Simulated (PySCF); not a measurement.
Species: C6H10FPS.
SMILES with atom numbers: `[CH3:1][C:2]1=[C:3]([F:4])[CH2:5][P@:6]([CH3:7])(=[S:8])[CH2:9]1` (hydrogens: H10, H11, H12 on C1; H13, H14 on C5; H15, H16, H17 on C7; H18, H19 on C9)

The same species was optimised twice, with GFN2-xTB and with PBE0-D3(BJ)/def2-SVP (PySCF), and the same property calculations (PySCF, gas phase) were run on both structures.

| coordinate | GFN2-xTB | PBE0-D3(BJ)/def2-SVP | change |
| --- | --- | --- | --- |
| C3–F4 (Å) | 1.351 | 1.334 | -0.017 |
| P6–C7 (Å) | 1.835 | 1.820 | -0.015 |
| C2=C3 (Å) | 1.328 | 1.342 | +0.014 |
| P6–C9 (Å) | 1.857 | 1.848 | -0.009 |
| P6=S8 (Å) | 1.934 | 1.941 | +0.007 |
| C5–P6 (Å) | 1.856 | 1.852 | -0.004 |
| C3–C5 (Å) | 1.493 | 1.491 | -0.002 |
| C2–C9 (Å) | 1.503 | 1.505 | +0.002 |
| C1–C2 (Å) | 1.492 | 1.490 | -0.002 |
| C1–C2–C9 (°) | 120.1 | 121.2 | +1.1 |
| C1–C2–C3 (°) | 125.8 | 124.8 | -1.0 |
| C5–P6–C9 (°) | 93.1 | 93.8 | +0.7 |
| C2–C9–P6 (°) | 104.4 | 104.9 | +0.5 |
| C3–C5–P6 (°) | 101.9 | 102.4 | +0.5 |
| C7–P6–S8 (°) | 115.7 | 115.2 | -0.5 |
| F4–C3–C5 (°) | 116.8 | 117.1 | +0.3 |
| C5–P6–S8 (°) | 118.3 | 118.6 | +0.3 |

Rotational constants: A = 2142, B = 736.8, C = 679.1 MHz (GFN2-xTB) against A = 2143, B = 734.9, C = 678.1 MHz (PBE0-D3(BJ)/def2-SVP). Point groups within 0.08 Å: C1 and C1.

On the GFN2-xTB structure: HOMO (eV) -6.57 [PBE0/pcSseg-1]; LUMO (eV) 0.10 [PBE0/pcSseg-1]; dipole (D) 3.87 [PBE0/pcSseg-1]; GIAO shielding of C1 (ppm) 171.8 [PBE0/pcSseg-1]; GIAO shielding of C2 (ppm) 68.9 [PBE0/pcSseg-1]; GIAO shielding of C3 (ppm) 25.8 [PBE0/pcSseg-1]; GIAO shielding of F4 (ppm) 286.2 [PBE0/pcSseg-1]; GIAO shielding of C5 (ppm) 143.6 [PBE0/pcSseg-1]; GIAO shielding of P6 (ppm) 286.1 [PBE0/pcSseg-1]; GIAO shielding of C7 (ppm) 163.3 [PBE0/pcSseg-1]; GIAO shielding of S8 (ppm) 716.3 [PBE0/pcSseg-1].

Problem. What do these properties become on the PBE0-D3(BJ)/def2-SVP structure?

Solution. 
```json
{"property": "HOMO (eV)", "level": "PBE0/pcSseg-1", "on GFN2-xTB": "-6.57", "on PBE0-D3(BJ)/def2-SVP": "-6.54", "change": "+0.03"}
{"property": "LUMO (eV)", "level": "PBE0/pcSseg-1", "on GFN2-xTB": "0.10", "on PBE0-D3(BJ)/def2-SVP": "0.04", "change": "-0.06"}
{"property": "dipole (D)", "level": "PBE0/pcSseg-1", "on GFN2-xTB": "3.87", "on PBE0-D3(BJ)/def2-SVP": "3.95", "change": "+0.08"}
{"property": "energy, GFN2-xTB geometry as zero (kcal/mol)", "level": "PBE0/pcSseg-1", "on GFN2-xTB": "0.0", "on PBE0-D3(BJ)/def2-SVP": "-0.3", "change": "-0.3"}
{"property": "GIAO shielding of C1 (ppm)", "level": "PBE0/pcSseg-1", "on GFN2-xTB": "171.8", "on PBE0-D3(BJ)/def2-SVP": "170.1", "change": "-1.7"}
{"property": "GIAO shielding of C2 (ppm)", "level": "PBE0/pcSseg-1", "on GFN2-xTB": "68.9", "on PBE0-D3(BJ)/def2-SVP": "67.4", "change": "-1.5"}
{"property": "GIAO shielding of C3 (ppm)", "level": "PBE0/pcSseg-1", "on GFN2-xTB": "25.8", "on PBE0-D3(BJ)/def2-SVP": "25.0", "change": "-0.8"}
{"property": "GIAO shielding of F4 (ppm)", "level": "PBE0/pcSseg-1", "on GFN2-xTB": "286.2", "on PBE0-D3(BJ)/def2-SVP": "286.4", "change": "+0.2"}
{"property": "GIAO shielding of C5 (ppm)", "level": "PBE0/pcSseg-1", "on GFN2-xTB": "143.6", "on PBE0-D3(BJ)/def2-SVP": "143.2", "change": "-0.4"}
{"property": "GIAO shielding of P6 (ppm)", "level": "PBE0/pcSseg-1", "on GFN2-xTB": "286.1", "on PBE0-D3(BJ)/def2-SVP": "288.4", "change": "+2.3"}
{"property": "GIAO shielding of C7 (ppm)", "level": "PBE0/pcSseg-1", "on GFN2-xTB": "163.3", "on PBE0-D3(BJ)/def2-SVP": "161.6", "change": "-1.7"}
{"property": "GIAO shielding of S8 (ppm)", "level": "PBE0/pcSseg-1", "on GFN2-xTB": "716.3", "on PBE0-D3(BJ)/def2-SVP": "713.9", "change": "-2.4"}
```

The heavy atoms differ by 0.031 Å rms after alignment. Among bonds between heavy atoms C3–F4 changes most (-0.017 Å). Changes are differences of the printed values. Neither structure is proved a minimum here.

Wall-clock times with 19 atoms in the input: PBE0/pcSseg-1 NMR shielding (2 runs), 36 to 44 s each; PBE0-D3(BJ)/def2-SVP geometry optimisation, 2.9 min. They ran on one thread of Arm Neoverse V2 (where recorded). The times give a sense of scale, and aren't a controlled comparison. Some hosts were shared with other jobs.
